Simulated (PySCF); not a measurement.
Al2(mu-F)2(H)4 (Al2F2H4), SMILES [F][AlH2].[AlH2][F] (of the two monomers; the molecule is their bridged dimer), neutral, multiplicity 1. The structure is a stationary point at ωB97X-D3(BJ)/def2-SVP. The isomer is the one that the SMILES or the coordinates give; other isomers of the formula were not compared.

All values below come from PySCF with ωB97X-D3(BJ)/def2-SVP.

Harmonic wavenumbers (cm⁻¹): 116, 364, 418, 428, 458, 495, 497, 578, 598, 598, 678, 754, 759, 799, 2004, 2014, 2016, 2020. Rotational constants (GHz): 8.180, 3.777, 2.817; symmetry number 4.

Problem. Work out the zero-point energy and the ideal-gas rigid-rotor harmonic-oscillator thermochemistry at 298.15 K and 1 atm.

Solution. ZPE = ½ Σ hcν = ½ × 15593 cm⁻¹ = 22.29 kcal/mol. H − E(el) = 26.68 kcal/mol. Entropy in cal/(mol K): translation 39.60, rotation 22.96, vibration 10.59, total 73.14. G − E(el) = 4.87 kcal/mol. Cp = 24.31 cal/(mol K). Modes under 150 cm⁻¹ make the vibrational entropy uncertain.
